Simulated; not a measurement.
Results of a calculation; reference values are marked as such.
Species: the cerium ion Ce4+. Configuration: [Xe]. Code: a radial shooting solver on a logarithmic mesh with Libxc functionals. Model: scalar-relativistic Kohn-Sham, PBE, spin-polarised, spherical densities, finite nucleus; Fermi nuclear charge, rms radius 4.8771 fm.

Normalised radial functions P(r) = r R(r), r in bohr:

```
   r/bohr * 5s (the largest magnitude, 0.953, reaches the edge; | marks zero)
 0.002982                             | *
 0.004521                             |  *
 0.006853                             |   *
  0.01039                             |   *
  0.01575                             |   *
  0.02368                             | *
   0.0359                           * |
  0.05441                       *     |
  0.08249                       *     |
    0.125                             |*
   0.1895                             |         *
    0.285                             |   *
   0.4321                *            |
    0.655                     *       |
   0.9929                             |                  *
    1.505                             |                          *
    2.263                             |           *
    3.431                             | *
    5.201                             *
```

5s: eigenvalue -78.871 eV, 4 radial nodes at r = 0.0302, 0.120, 0.315, 0.749 bohr, <r> = 1.46 bohr, 90 % of the charge inside 2.08 bohr.

Timing: the run behind this needed 0.19 s (wall time) on one thread (processor not recorded).
